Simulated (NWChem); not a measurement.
Molecule: CH5AlCl2O; SMILES of its parts O.[CH3][Al]([Cl])[Cl]

```xyz
10

Al    -0.3773     0.1169     0.0000
Cl     0.7817     0.3597    -1.8100
Cl     0.7817     0.3597     1.8100
C     -2.2700     0.5592     0.0000
H     -2.7823     0.1594    -0.8992
H     -2.7823     0.1594     0.8992
H     -2.4123     1.6600     0.0000
O     -0.1238    -1.8811     0.0000
H      0.4567    -2.0175     0.7844
H      0.4567    -2.0175    -0.7844
```
Atoms are numbered in this order, from 1.

Structure relaxed at the PBE-D3(BJ)/def2-SVP level.

Symmetry labels are those of Cs in the frame above (b1 and b2, or b-type labels, depend on it).

### Question
List the 4 lowest vertical singlet excitations from PBE0/6-31+G* (spherical d), TDA (NWChem).

### Answer
```csv
state,energy (eV),oscillator strength,symmetry,leading excitation (squared amplitude)
S1,6.52,0.099,a',HOMO → LUMO (0.99)
S2,6.71,0.016,a",HOMO−1 → LUMO (0.98)
S3,7.03,0.000,a",HOMO−2 → LUMO (0.96)
S4,7.28,0.139,a',HOMO−3 → LUMO (0.80)
```
